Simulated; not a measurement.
Pm4+, 57 electrons, occupied as [Xe] 4f3.

Method: Dirac Kohn-Sham, PBE, spin-unpolarised, spherical densities, point nucleus; open shells fill j = l - 1/2 first; computed with a radial shooting solver on a logarithmic mesh with Libxc functionals.

Energy parts (hartree):
total: -10024.1873
kinetic: 10841.5238
electron-nucleus: -24422.2190
Hartree: 3784.4058
exchange-correlation: -227.8978

Orbitals (lengths in bohr, moments of r in powers of bohr; <r^-3> diverges for s and p1/2):
orbital  occ.  eigenvalue (hartree)   <1/r>  <r^-3>      <r^2>  small-component weight
1s1/2       2             -1654.888   67.44       -  0.0007316                5.13e-02
2s1/2       2             -270.5428   15.99       -    0.01150                1.12e-02
2p1/2       2             -256.2706   15.97       -   0.008392                1.13e-02
2p3/2       4             -235.6859   14.29    8408   0.009639                1.05e-02
3s1/2       2             -60.55493   5.803       -    0.07746                3.50e-03
3p1/2       2             -54.44182   5.717       -    0.07257                3.44e-03
3p3/2       4             -50.30388   5.296    1741    0.07985                3.24e-03
3d3/2       4             -39.68691   5.167   289.1    0.06451                3.11e-03
3d5/2       6             -38.79082   5.061   260.0    0.06656                3.05e-03
4s1/2       2             -13.57345   2.425       -     0.3937                1.11e-03
4p1/2       2             -11.24230   2.321       -     0.4165                1.04e-03
4p3/2       4             -10.32793   2.181   386.1     0.4554                9.66e-04
4d3/2       4              -6.48833   1.968   54.26     0.5269                8.14e-04
4d5/2       6              -6.32378   1.934   48.28     0.5420                7.95e-04
4f5/2       3              -1.87638   1.462   6.843     0.9448                4.81e-04
4f7/2       0              -1.85494   1.450   6.652     0.9611                4.75e-04
5s1/2       2              -3.12184  0.9745       -      2.102                2.61e-04
5p1/2       2              -2.44471  0.8792       -      2.537                2.18e-04
5p3/2       4              -2.29608  0.8330   62.64      2.775                2.01e-04
5d3/2       0              -1.35169  0.6389   6.047      4.593                1.24e-04
5d5/2       0              -1.33353  0.6300   5.388      4.709                1.22e-04
6s1/2       0              -1.12908  0.4389       -      9.708                7.11e-05

The highest occupied level is 4f5/2 at -51.059 eV. The density falls to 0.001 e/bohr^3 at r = 3.19 bohr. Summed over all electrons, <r^2> = 33.37 bohr^2, which gives a Langevin (diamagnetic) susceptibility term of -26.4 x 10^-6 cm^3/mol.

Timing: the run behind this took 0.22 s on one thread (processor not recorded).
